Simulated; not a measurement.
Relaxation of CH₉NSSi (13 atoms, charge 0, multiplicity 1), to a largest force component of 0.03 eV/Å in at most 50 steps.

Computed with UHF/def2-SVP.

```xyz
13
Properties=species:S:1:pos:R:3:forces:R:3
Si -0.179 -0.809 0.379 -0.30 -0.50 0.29
S 1.644 -0.120 1.325 0.20 -0.08 0.25
H 0.279 -1.272 -0.940 0.01 0.05 -0.01
H -1.148 0.301 0.364 0.05 -0.08 0.02
N -0.976 -2.137 1.125 0.03 -0.01 0.04
H 1.000 1.318 -0.827 0.12 0.02 0.00
C 0.280 1.710 -1.529 -0.07 0.62 -0.62
H 1.078 0.498 2.366 -0.01 -0.02 -0.01
H -0.554 -3.047 1.119 -0.03 0.02 0.02
H -1.544 -2.011 1.940 0.00 -0.01 -0.02
H -0.435 2.345 -1.007 -0.01 -0.02 0.00
H 0.804 2.313 -2.273 0.00 0.00 0.01
H -0.249 0.911 -2.043 0.01 0.01 0.01
```

Where does it end, and by what steps?

The forces met the threshold. The force dipped under the threshold on the way, but the program's further checks kept it going. After 27 steps the energy has fallen by 0.287 eV; H13 moved furthest, 1.50 Å.

```json
{"step": "0", "energy less start (eV)": "0.0000", "largest force component (eV/Å)": "0.621", "accepted": "yes"}
{"step": "1", "energy less start (eV)": "-0.1752", "largest force component (eV/Å)": "0.210", "accepted": "yes"}
{"step": "2", "energy less start (eV)": "-0.2352", "largest force component (eV/Å)": "0.142", "accepted": "yes"}
{"step": "3", "energy less start (eV)": "-0.2602", "largest force component (eV/Å)": "0.132", "accepted": "yes"}
{"step": "4", "energy less start (eV)": "-0.2288", "largest force component (eV/Å)": "0.466", "accepted": "no"}
{"step": "5", "energy less start (eV)": "-0.2694", "largest force component (eV/Å)": "0.085", "accepted": "yes"}
{"step": "6", "energy less start (eV)": "-0.2726", "largest force component (eV/Å)": "0.140", "accepted": "yes"}
{"step": "7", "energy less start (eV)": "-0.2746", "largest force component (eV/Å)": "0.132", "accepted": "yes"}
{"step": "8", "energy less start (eV)": "-0.2766", "largest force component (eV/Å)": "0.093", "accepted": "yes"}
{"step": "9", "energy less start (eV)": "-0.2776", "largest force component (eV/Å)": "0.083", "accepted": "yes"}
{"step": "10", "energy less start (eV)": "-0.2790", "largest force component (eV/Å)": "0.083", "accepted": "yes"}
{"step": "11", "energy less start (eV)": "-0.2753", "largest force component (eV/Å)": "0.253", "accepted": "no"}
{"step": "12", "energy less start (eV)": "-0.2804", "largest force component (eV/Å)": "0.066", "accepted": "yes"}
{"step": "13", "energy less start (eV)": "-0.2809", "largest force component (eV/Å)": "0.078", "accepted": "yes"}
{"step": "14", "energy less start (eV)": "-0.2821", "largest force component (eV/Å)": "0.067", "accepted": "yes"}
{"step": "15", "energy less start (eV)": "-0.2827", "largest force component (eV/Å)": "0.036", "accepted": "yes"}
{"step": "16", "energy less start (eV)": "-0.2827", "largest force component (eV/Å)": "0.031", "accepted": "no"}
{"step": "17", "energy less start (eV)": "-0.2829", "largest force component (eV/Å)": "0.014", "accepted": "yes"}
{"step": "18", "energy less start (eV)": "-0.2835", "largest force component (eV/Å)": "0.014", "accepted": "yes"}
{"step": "19", "energy less start (eV)": "-0.2839", "largest force component (eV/Å)": "0.121", "accepted": "yes"}
{"step": "20", "energy less start (eV)": "-0.2846", "largest force component (eV/Å)": "0.051", "accepted": "yes"}
{"step": "21", "energy less start (eV)": "-0.2851", "largest force component (eV/Å)": "0.033", "accepted": "yes"}
{"step": "22", "energy less start (eV)": "-0.2858", "largest force component (eV/Å)": "0.064", "accepted": "yes"}
{"step": "23", "energy less start (eV)": "-0.2861", "largest force component (eV/Å)": "0.053", "accepted": "yes"}
{"step": "24", "energy less start (eV)": "-0.2865", "largest force component (eV/Å)": "0.052", "accepted": "yes"}
{"step": "25", "energy less start (eV)": "-0.2867", "largest force component (eV/Å)": "0.064", "accepted": "yes"}
{"step": "26", "energy less start (eV)": "-0.2868", "largest force component (eV/Å)": "0.049", "accepted": "yes"}
{"step": "27", "energy less start (eV)": "-0.2871", "largest force component (eV/Å)": "0.027", "accepted": "yes"}
```

```xyz
13
Properties=species:S:1:pos:R:3
Si -0.387 -1.545 0.684
S 1.422 -0.457 1.185
H -0.006 -2.224 -0.569
H -1.489 -0.583 0.487
N -0.935 -2.683 1.846
H 0.778 1.950 -1.319
C 0.485 2.637 -2.112
H 0.936 0.193 2.248
H -0.383 -3.472 2.122
H -1.583 -2.419 2.561
H -0.240 3.353 -1.725
H 1.364 3.171 -2.473
H 0.038 2.078 -2.934
```

The run took 71 s on 2 threads of Intel(R) Xeon(R) Processor @ 2.70GHz (shared host), peak memory 0.3 GiB.
